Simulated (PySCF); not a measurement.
PySCF input for Ga(H)2(OH)(AsH3) (AsGaH6O), SMILES [AsH3].[OH][GaH2] (of its parts, which are bonded in the computed structure), neutral, multiplicity 1, PBE0-D3(BJ)/def2-SVP. Coordinates come from a PBE0-D3(BJ)/def2-SVP optimisation. The structure was generated by enumeration; whether it is a known compound was not checked.

```python
import numpy as np
from pyscf import gto, scf, dft, df
from pyscf.hessian import thermo

mol = gto.M(
    atom='''
    Ga   -0.91624475   -0.16869702    0.92740586
    H    -0.29755792   -1.20582688    1.93558137
    H    -2.21533700   -0.35636358    0.07440774
    O    -0.43314897    1.57356464    1.11677387
    H     0.21125998    1.71735386    1.81634203
    As    0.90550699   -0.22494281   -1.10911187
    H     2.27684085    0.25835321   -0.69217112
    H     0.62512279    0.89124254   -2.08758354
    H     1.38671951   -1.24055569   -2.12965718
    ''',
    basis='def2-SVP',
    charge=0,
    spin=0,
    max_memory=1600,
    verbose=3,
)
mf = dft.RKS(mol, xc='pbe0').density_fit(auxbasis='def2-universal-jkfit')
mf.disp = 'd3bj'
mf.grids.level = 3
mf.conv_tol = 1e-11
mf.max_cycle = 100
mf.kernel()

# analytic Hessian; the response equations are solved on a coarser grid
h, args, fine = mf.Hessian(), (mf.mo_energy, mf.mo_coeff, mf.mo_occ), mf.grids
h.max_memory = max(150, 2.5e-5 * df.make_auxmol(mol, mf.with_df.auxbasis).nao * mol.nelec[0] * (mol.nelec[0] + mol.nao))  # MB; small integral blocks
h1ao = h.make_h1(mf.mo_coeff, mf.mo_occ)
mf.grids = dft.Grids(mol).set(level=1).build(with_non0tab=True)
mo1, mo_e1 = h.solve_mo1(*args, h1ao)
mf.grids = fine
hess = h.hess_elec(*args, mo1, mo_e1, h1ao) + h.hess_nuc()
if mf.do_disp():
    hess += h.get_dispersion()
for i in range(mol.natm):  # the analytic DFT Hessian lacks the response of the grid: restore translational invariance
    hess[i, i] -= hess[i].sum(axis=0)
hess = (hess + hess.transpose(1, 0, 3, 2)) / 2
vib = thermo.harmonic_analysis(mol, hess, imaginary_freq=False)
thermo.dump_normal_mode(mol, vib)
th = thermo.thermo(mf, vib['freq_au'][vib['freq_au'] > 0], 298.15, 101325)
thermo.dump_thermo(mol, th)
g0 = mf.nuc_grad_method().set(verbose=0).kernel()

# dipole derivatives [dipole axis, atom, xyz] from the same response
r, irp = mol.intor('int1e_r'), mol.intor('int1e_irp').reshape(3, 3, mol.nao, mol.nao)
sl, dm0, ok = mol.aoslice_by_atom(), np.array(mf.make_rdm1()), []
dmu = np.einsum('a,xt->xat', mol.atom_charges(), np.eye(3))
for a, (_, _, p0, p1) in enumerate(sl):
    dmu[:, a] += 2 * np.einsum('xtij,ij->xt', irp[:, :, :, p0:p1], dm0.reshape(-1, mol.nao, mol.nao).sum(0)[:, p0:p1])
    for u, c, occ, f in [(mo1, mf.mo_coeff, mf.mo_occ, 4)]:
        dmu[:, a] -= f * np.einsum('tui,xuv,vi->xt', u[a], r, c[:, occ > 0], optimize=True)
L = vib['norm_mode']
ir = 974.8801 * (np.einsum('xat,kat->kx', dmu, L) ** 2).sum(1)       # km/mol
apt = np.einsum('xax->a', dmu) / 3

# polarisability derivatives from nuclear gradients in small electric fields
h0, F = mf.get_hcore(), 0.005
def in_field(f, guess):
    m = mf.copy()
    m.verbose, m.conv_tol, m.conv_tol_grad = 0, 1e-11, 2e-7
    m.get_hcore = lambda *a: h0 + np.einsum('x,xij->ij', f, r)
    m.kernel(guess)
    ok.append(m.converged)
    dm = np.array(m.make_rdm1())
    g = m.nuc_grad_method().kernel() - np.outer(mol.atom_charges(), f)
    for a, (_, _, p0, p1) in enumerate(sl):
        g[a] -= 2 * np.einsum('x,xtij,ij->t', f, irp[:, :, :, p0:p1], dm[:, p0:p1])
    return g, -np.einsum('xij,ij->x', r, dm), dm
E = np.eye(3) * F
g0, _, dm0 = in_field(np.zeros(3), dm0)
gp = [in_field(e, dm0) for e in E]
gm = [in_field(-e, 2 * dm0 - p[2]) for e, p in zip(E, gp)]
alpha = np.array([(p[1] - q[1]) / (2 * F) for p, q in zip(gp, gm)])  # bohr^3
check = abs(np.array([-(p[0] - q[0]) / (2 * F) for p, q in zip(gp, gm)]) - dmu).max()
print('static polarisability / bohr^3:', alpha.round(3))
print('largest difference of analytic and finite-field dipole derivatives / e:', check)
da = np.zeros((3, 3, mol.natm, 3))
for x in range(3):
    da[x, x] = -(gp[x][0] + gm[x][0] - 2 * g0) / F**2
for x, y in ((0, 1), (0, 2), (1, 2)):
    up, down = in_field(E[x] + E[y], gp[x][2] + gp[y][2] - dm0), in_field(-E[x] - E[y], gm[x][2] + gm[y][2] - dm0)
    both = -(up[0] + down[0] - 2 * g0) / F**2
    da[x, y] = da[y, x] = (both - da[x, x] - da[y, y]) / 2
aq = np.einsum('xyat,kat->kxy', da, L) * 0.529177210903**2           # A^2/amu^1/2
a = np.einsum('kxx->k', aq) / 3
g2 = 1.5 * (aq**2).sum((1, 2)) - 4.5 * a**2
raman, depol = 45 * a**2 + 7 * g2, 3 * g2 / (45 * a**2 + 4 * g2 + 1e-12)
print('mode   freq/cm-1   IR/(km/mol)   Raman/(A^4/amu)   depolarisation')
for k, w in enumerate(vib['freq_wavenumber']):
    print(f'{k + 1:4d} {w:11.2f} {ir[k]:13.3f} {raman[k]:17.3f} {depol[k]:16.3f}')
print('max |gradient| / (hartree/bohr):', abs(g0).max())
print('APT charges:', apt.round(4))
```

Log of the run:

```
converged SCF energy = -4238.3691052356

WARN: DFTD3 does not support analytical Hessian, using finite difference


WARN: Mole.unit (angstrom) is changed to Bohr

Mode                                 0                   1                   2
Irrep
Freq [cm^-1]                       62.0676            111.6697            118.2097
Reduced mass [au]                   4.4368              1.6742              2.4329
Force const [Dyne/A]                0.0101              0.0123              0.0200
Char temp [K]                      89.3015            160.6678            170.0775
Normal mode                   x     y     z       x     y     z       x     y     z
       0  Ga                 0.01  0.02 -0.00   -0.04  0.00  0.03   -0.04 -0.00  0.05
       1   H                 0.04 -0.02 -0.06   -0.08 -0.02  0.03    0.01  0.03  0.06
       2   H                 0.05 -0.01 -0.06   -0.02  0.06 -0.01   -0.04 -0.03  0.06
       3   O                -0.13  0.03  0.15    0.04 -0.02  0.02   -0.02 -0.00 -0.03
       4   H                -0.15  0.02  0.18    0.09 -0.05 -0.02    0.00  0.03 -0.06
       5  As                 0.02 -0.02 -0.03    0.03 -0.00 -0.03    0.04 -0.00 -0.04
       6   H                 0.08 -0.09 -0.15   -0.12  0.46 -0.07    0.12 -0.31  0.04
       7   H                 0.06 -0.10 -0.14   -0.22 -0.26 -0.26    0.22  0.26  0.21
       8   H                -0.12 -0.17  0.06    0.36 -0.04  0.16   -0.12  0.16 -0.28
Mode                                 3                   4                   5
Irrep
Freq [cm^-1]                      204.5386            294.8320            329.1271
Reduced mass [au]                   1.0343              1.2478              1.0667
Force const [Dyne/A]                0.0255              0.0639              0.0681
Char temp [K]                     294.2855            424.1976            473.5406
Normal mode                   x     y     z       x     y     z       x     y     z
       0  Ga                -0.00 -0.00 -0.00    0.02  0.01 -0.01    0.01  0.00  0.00
       1   H                -0.26  0.03  0.19    0.03  0.01 -0.02   -0.08  0.08  0.13
       2   H                 0.17  0.01 -0.27    0.01  0.05 -0.01    0.08 -0.09 -0.09
       3   O                 0.02 -0.00 -0.01   -0.05  0.02  0.05    0.04 -0.00 -0.02
       4   H                -0.13  0.02  0.12    0.14 -0.02 -0.12   -0.63  0.10  0.58
       5  As                 0.01 -0.00  0.01   -0.00 -0.03 -0.00   -0.01 -0.01 -0.01
       6   H                 0.13  0.11 -0.51   -0.17  0.24  0.24   -0.11  0.04  0.25
       7   H                -0.49  0.01  0.17   -0.24  0.22  0.35    0.09  0.05  0.03
       8   H                -0.32  0.10 -0.24    0.34  0.43 -0.29    0.21  0.09  0.00
Mode                                 6                   7                   8
Irrep
Freq [cm^-1]                      443.9333            493.7679            631.3854
Reduced mass [au]                   1.0772              1.0579              1.2870
Force const [Dyne/A]                0.1251              0.1520              0.3023
Char temp [K]                     638.7212            710.4221            908.4230
Normal mode                   x     y     z       x     y     z       x     y     z
       0  Ga                 0.02 -0.01  0.01   -0.01  0.01 -0.01   -0.00  0.03  0.01
       1   H                -0.54 -0.05  0.29    0.13  0.47  0.41    0.33 -0.21 -0.44
       2   H                 0.30  0.17 -0.48    0.13 -0.61 -0.07    0.35 -0.25 -0.47
       3   O                -0.03  0.00  0.00    0.02 -0.01  0.04   -0.01 -0.09 -0.03
       4   H                 0.17  0.07 -0.20    0.17 -0.32 -0.03   -0.01 -0.02 -0.04
       5  As                -0.01  0.01 -0.01   -0.00  0.00 -0.00   -0.01 -0.00  0.01
       6   H                -0.03 -0.10  0.19   -0.01 -0.02  0.03    0.02  0.01 -0.05
       7   H                 0.22  0.01 -0.06    0.04  0.00 -0.02    0.07  0.00 -0.02
       8   H                 0.12 -0.05  0.11    0.01 -0.02  0.02    0.05  0.05 -0.03
Mode                                 9                  10                  11
Irrep
Freq [cm^-1]                      664.8267            734.5016            810.5420
Reduced mass [au]                   3.6574              1.0592              1.1175
Force const [Dyne/A]                0.9525              0.3367              0.4326
Char temp [K]                     956.5376           1056.7842           1166.1894
Normal mode                   x     y     z       x     y     z       x     y     z
       0  Ga                -0.02 -0.04  0.00   -0.00 -0.00 -0.00   -0.01 -0.00 -0.01
       1   H                 0.27 -0.01 -0.16    0.47  0.49  0.19    0.05  0.11  0.09
       2   H                 0.18 -0.01 -0.30    0.06  0.63 -0.20    0.00 -0.20  0.04
       3   O                 0.06  0.19  0.02   -0.01 -0.05 -0.00    0.04 -0.04  0.05
       4   H                 0.07  0.09  0.04   -0.03  0.00  0.00    0.04  0.89 -0.17
       5  As                -0.00 -0.00 -0.00   -0.00  0.00  0.00    0.00 -0.00  0.00
       6   H                -0.00  0.00 -0.00    0.02 -0.02 -0.02   -0.00  0.01  0.00
       7   H                 0.01  0.00 -0.00    0.01 -0.02 -0.03   -0.00 -0.01 -0.01
       8   H                 0.02  0.02 -0.01    0.00 -0.00 -0.00   -0.01  0.01 -0.02
Mode                                12                  13                  14
Irrep
Freq [cm^-1]                      913.5102           1015.4541           1015.8471
Reduced mass [au]                   1.0458              1.0155              1.0154
Force const [Dyne/A]                0.5142              0.6169              0.6174
Char temp [K]                    1314.3377           1461.0124           1461.5778
Normal mode                   x     y     z       x     y     z       x     y     z
       0  Ga                 0.00 -0.00 -0.00    0.00  0.00 -0.00   -0.00 -0.00 -0.00
       1   H                -0.07  0.02  0.05   -0.00 -0.01 -0.01    0.02  0.01 -0.01
       2   H                -0.05  0.01  0.08   -0.00 -0.02  0.01   -0.02 -0.00  0.02
       3   O                 0.00  0.01  0.00   -0.00  0.00  0.00    0.00 -0.00  0.00
       4   H                -0.01 -0.00  0.02   -0.00  0.00  0.00   -0.01  0.02  0.01
       5  As                -0.01 -0.00  0.01   -0.00  0.01  0.00   -0.01 -0.00 -0.01
       6   H                 0.15  0.07 -0.53    0.22 -0.67  0.04    0.14 -0.07 -0.38
       7   H                 0.51 -0.07 -0.24   -0.45 -0.26 -0.17   -0.01  0.39  0.45
       8   H                 0.33  0.37 -0.24    0.40  0.18  0.00    0.41 -0.27  0.47
Mode                                15                  16                  17
Irrep
Freq [cm^-1]                     1955.5600           1990.1161           2254.4841
Reduced mass [au]                   1.0214              1.0200              1.0187
Force const [Dyne/A]                2.3014              2.3801              3.0507
Char temp [K]                    2813.6154           2863.3340           3243.7006
Normal mode                   x     y     z       x     y     z       x     y     z
       0  Ga                -0.01  0.01 -0.01   -0.01 -0.00 -0.01    0.00  0.00 -0.00
       1   H                 0.39 -0.65  0.63   -0.04  0.02 -0.04    0.00 -0.01  0.01
       2   H                 0.04  0.03  0.01    0.82  0.11  0.54   -0.01 -0.00 -0.00
       3   O                -0.00  0.00 -0.00   -0.00 -0.00 -0.00   -0.00  0.00  0.00
       4   H                 0.00 -0.00  0.00   -0.01 -0.01  0.00   -0.00  0.00  0.00
       5  As                 0.00 -0.00 -0.00   -0.00  0.00  0.00   -0.01  0.01  0.01
       6   H                -0.00 -0.00 -0.01   -0.01 -0.00  0.00    0.22  0.08  0.09
       7   H                 0.00  0.00 -0.00   -0.00  0.01 -0.00   -0.05  0.15 -0.11
       8   H                 0.00  0.01  0.00   -0.00 -0.01 -0.00    0.28 -0.64 -0.62
Mode                                18                  19                  20
Irrep
Freq [cm^-1]                     2290.6225           2307.0017           3917.1377
Reduced mass [au]                   1.0208              1.0220              1.0670
Force const [Dyne/A]                3.1558              3.2049              9.6464
Char temp [K]                    3295.6958           3319.2619           5635.8891
Normal mode                   x     y     z       x     y     z       x     y     z
       0  Ga                -0.00 -0.00 -0.00    0.00 -0.00  0.00   -0.00  0.00 -0.00
       1   H                 0.00  0.00  0.00   -0.01  0.01 -0.00    0.00  0.00  0.00
       2   H                 0.00  0.00  0.01   -0.01  0.00 -0.01    0.00 -0.00  0.00
       3   O                 0.00  0.00 -0.00   -0.00  0.00 -0.00   -0.04 -0.01 -0.04
       4   H                -0.00  0.00  0.00    0.00 -0.00 -0.00    0.65  0.16  0.70
       5  As                -0.01 -0.01 -0.00    0.01 -0.01  0.01    0.00  0.00 -0.00
       6   H                 0.80  0.27  0.26   -0.34 -0.13 -0.10   -0.00 -0.00  0.00
       7   H                -0.08  0.24 -0.22   -0.18  0.68 -0.58   -0.00 -0.00  0.00
       8   H                -0.10  0.20  0.21   -0.02  0.05  0.07   -0.00  0.00  0.00
temperature 298.1500 [K]
pressure 101325.00 [Pa]
Rotational constants [GHz] 8.68374 1.55238 1.36844
Symmetry number 1
Zero-point energy (ZPE) 0.05139 [Eh]   134933.593 [J/mol]
                           tot       elec      trans        rot        vib
Entropy [J/mol/K]       364.328      0.000    172.553    114.044     77.731
Cv [J/mol/K]            100.765      0.000     12.472     12.472     75.822
Cp [J/mol/K]            109.080      0.000     20.786     12.472     75.822
Internal energy [J/mol]                      3718.434   3718.434 147153.510
Internal energy [Eh]   -4238.31022  -4238.36911
Enthalpy [J/mol]                             6197.391   3718.434 147153.510
Enthalpy [Eh]          -4238.30928
Gibbs free energy [J/mol]                  -45249.227 -30283.850 123977.998
Gibbs free energy [Eh] -4238.35065
static polarisability / bohr^3: [[62.332 -0.351 -7.069]
 [-0.354 54.792  1.468]
 [-7.077  1.472 65.495]]
largest difference of analytic and finite-field dipole derivatives / e: 0.0015515865377710991
mode   freq/cm-1   IR/(km/mol)   Raman/(A^4/amu)   depolarisation
   1       62.07         6.952             0.479            0.699
   2      111.67         3.950             0.127            0.399
   3      118.21         8.311             0.217            0.150
   4      204.54         5.225             0.539            0.717
   5      294.83         6.804             3.596            0.708
   6      329.13        68.602             2.587            0.749
   7      443.93        19.646             7.506            0.730
   8      493.77        47.745            10.178            0.722
   9      631.39       297.002             9.503            0.173
  10      664.83       112.112             5.913            0.266
  11      734.50        86.966            16.415            0.729
  12      810.54        96.452             3.155            0.749
  13      913.51        58.173            20.711            0.633
  14     1015.45        11.617            37.861            0.748
  15     1015.85         8.893            41.448            0.749
  16     1955.56       186.394           143.925            0.204
  17     1990.12       142.443           157.787            0.179
  18     2254.48       110.626           416.698            0.157
  19     2290.62        45.543           180.764            0.425
  20     2307.00        38.449           148.200            0.634
  21     3917.14        49.823           100.673            0.245
max |gradient| / (hartree/bohr): 4.7834613833054905e-05
APT charges: [ 1.2301 -0.3542 -0.3371 -0.828   0.2329  0.4647 -0.1269 -0.1111 -0.1704]
```

The calculation finished and met its thresholds.
